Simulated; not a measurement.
Program: an electronic-structure code. Geometries: PBE0-D4/def2-TZVP. ΔE: electronic, gas phase. CCSD(T)/CBS is the MP2 limit (def2-TZVPP, def2-QZVPP) plus CCSD(T) − MP2 in def2-TZVPP, frozen cores. This one scheme is used for every species. Functionals use def2-TZVPP. For Ge outer-core shells are correlated without core-valence functions, which leaves a few kJ/mol of doubt a bond. Scalar relativity is left out up to krypton. Each species was taken in one conformer, which may not be the lowest.

`C[SiH2][GeH2][SH]` + PH₃ → `[PH2][GeH2][SH]` + `C[SiH3]`  (cleavage of the Ge–Si bond)

`C[SiH2][GeH2][SH]`:

```xyz
12

C    -0.290    0.158   -1.837
Si    0.366    0.979   -0.289
Ge    0.665   -0.654    1.418
S    -1.303   -1.675    1.738
H     0.444   -0.542   -2.244
H    -0.518    0.901   -2.605
H    -1.201   -0.398   -1.610
H    -0.607    1.979    0.235
H     1.653    1.683   -0.549
H     1.592   -1.807    0.995
H     1.172   -0.084    2.757
H    -1.973   -0.539    1.991
```

PH₃:

Cartesian coordinates in Å:
```
P -0.127 0.546 0.149
H 0.118 -0.478 1.100
H 1.008 0.201 -0.630
H -0.999 -0.269 -0.619
```

`[PH2][GeH2][SH]`:

Cartesian coordinates in Å:
```
P -1.346 -1.148 0.472
Ge -0.274 0.665 -0.498
S 1.948 0.502 -0.556
H -0.480 -2.090 -0.142
H -0.562 -1.076 1.655
H -0.688 1.936 0.264
H -0.681 0.775 -1.974
H 2.082 0.436 0.779
```

`C[SiH3]`:

Cartesian coordinates in Å:
```
C -0.529 -0.749 -0.366
Si 0.474 0.670 0.327
H 0.001 -1.695 -0.241
H -0.720 -0.604 -1.431
H -1.492 -0.829 0.144
H 0.735 0.470 1.779
H -0.252 1.959 0.159
H 1.783 0.779 -0.370
```

```tsv
level	ΔE (kJ/mol)
r2SCAN-D4	-8.3
CCSD/def2-TZVPP	-7.7
```

Task: What does CCSD(T)/CBS give? (Best estimate.)

Result: The calculation gave: -7.3 kJ/mol. The listed levels differ from it by -1.0, -0.4 kJ/mol.

Largest T1 diagnostic among the species: 0.013.

The D4 term adds +3.1 kJ/mol with B3LYP and +2.1 kJ/mol with PBE0; it sums over pairs of atoms, weighted by their polarisabilities, and B3LYP, whose exchange is more repulsive, gets the larger term.

B3LYP here is the variant with VWN-RPA as its local correlation; programs differ in this.

CCSD(T)/CBS has its own doubt, a few kJ/mol and more with outer-core shells, so smaller differences from it don't rank the levels.

Wall-clock times of runs on species here (4 to 12 atoms): PBE0-D4/def2-TZVPP single point (4 runs), 0.65 to 5.5 s each on 2 to 4 threads; r2SCAN-D4/def2-TZVPP single point (4 runs), 1.4 to 7.5 s each on 2 to 4 threads; CCSD(T)/def2-QZVPP single point, 10 s on 2 threads; PBE0-D4/def2-TZVP vibrational analysis (3 runs), 8.5 s to 2.4 min each on 2 to 4 threads; MP2/def2-QZVPP single point (2 runs), 28 to 37 s each on 2 to 4 threads; CCSD(T)/def2-TZVPP single point (4 runs), 1 s to 5.3 min each on 2 to 4 threads. They ran on Arm Neoverse V1 or Arm Neoverse V2 (where recorded). Some hosts were shared, and the program was a development build.
